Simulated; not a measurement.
Pulling on the O5–H6 bond in BFH4O (SMILES BF.O) (multiplicity 1 held, fragments rigid). Energies count from the point at 0.968 Å.
Geometry at that point (charge 0, multiplicity 1):
```xyz
7

B     -0.69712     0.24215     0.15348
H     -0.93346     0.39115     1.32104
H     -1.54977    -0.17853    -0.57953
F      0.15679     1.16837    -0.40105
O      0.34633    -1.19622     0.24625
H      1.12414    -0.97129     0.77640
H      0.66294    -1.39760    -0.64585
```

Signs of static correlation in cc-pVTZ, with CASSCF(4,3), from runs.

```tsv
R (Å)	T1 of restricted CCSD	largest double amplitude of restricted CCSD	weight of the CASSCF reference in MRCISD	CASSCF natural occupations
0.774	0.010	0.023	0.899	2.00 1.99 0.01
0.871	0.010	0.023	0.898	2.00 1.99 0.01
0.968	0.010	0.023	0.897	2.00 1.98 0.02
1.065	0.011	0.023	0.897	2.00 1.97 0.03
1.161	0.011	0.023	0.896	2.00 1.96 0.04
1.307	0.012	0.026	0.896	2.00 1.94 0.07
1.452	0.013	0.043	0.896	2.00 1.90 0.10
1.694	0.017	0.092	0.896	2.00 1.79 0.21
1.936	___	0.150	0.897	2.00 1.64 0.36
2.226	___	0.239	0.898	2.00 1.44 0.56
2.613	0.059	0.349	0.898	2.00 1.23 0.77
3.097	0.078	0.596	0.899	2.00 1.10 0.90
```

Task: Complete the blanks.

Result: 
- 1.936, T1 of restricted CCSD: 0.025
- 2.226, T1 of restricted CCSD: 0.039

Doubts at one or more of the structures used: active orbitals that take no part (SC-NEVPT2 on CASSCF(4,3)/cc-pVTZ); a restricted determinant that unrestricted orbitals would lower (R-CCSD(T)/cc-pVTZ); other coupled-cluster roots lie near (R-CCSD(T)/cc-pVTZ); T1 above 0.05 (R-CCSD(T)/cc-pVTZ).
